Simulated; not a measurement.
Input (B3LYP/def2-TZVPD):

Input:
```yaml
crystal:
  periodic: [false, false, false]
  atoms:
    - {symbol: C, position_ang: [0.00000000, 0.00000000, 0.00000000]}
basis:
  gaussian:
    orbitals: def2-TZVPD
hamiltonian:
  xc: {name: B3LYP}
total_charge: -1
magnetization: {spin_polarized: true, initial_magnetization: 3}
scf: {lower_state_search: full}
```

End of the output:

```
Functional definition: B3LYP
integrals: 0.00 GiB planned
174 factors; their error is unknown
mean field: 0.07 GiB planned
mean field evaluation 1: about -1030.4142 eV, gradient 1.1e1 eV
mean field evaluation 2: about -1030.3857 eV, gradient 1.2e1 eV
mean field evaluation 4: about -1031.2709 eV, gradient 1.2e-1 eV
mean field evaluation 8: about -1031.2733 eV, gradient 4.8e-4 eV
mean field evaluation 16: about -1029.3595 eV, gradient 1.7e1 eV
mean field evaluation 32: about -1031.0771 eV, gradient 6.5e0 eV
mean field -1031.27327233 eV, -37.8985937362 hartree, gradient 3.2e-5 eV, S^2 3.755267; 2 other end points of the search recorded, 0 dependent functions left out
reference -1031.27343826 eV, -37.8985998337 hartree; 5, 2 occupied and 32, 35 virtual orbitals, 174 factors
Total energy: -1031.27343826 eV, -37.8985998337 hartree
```
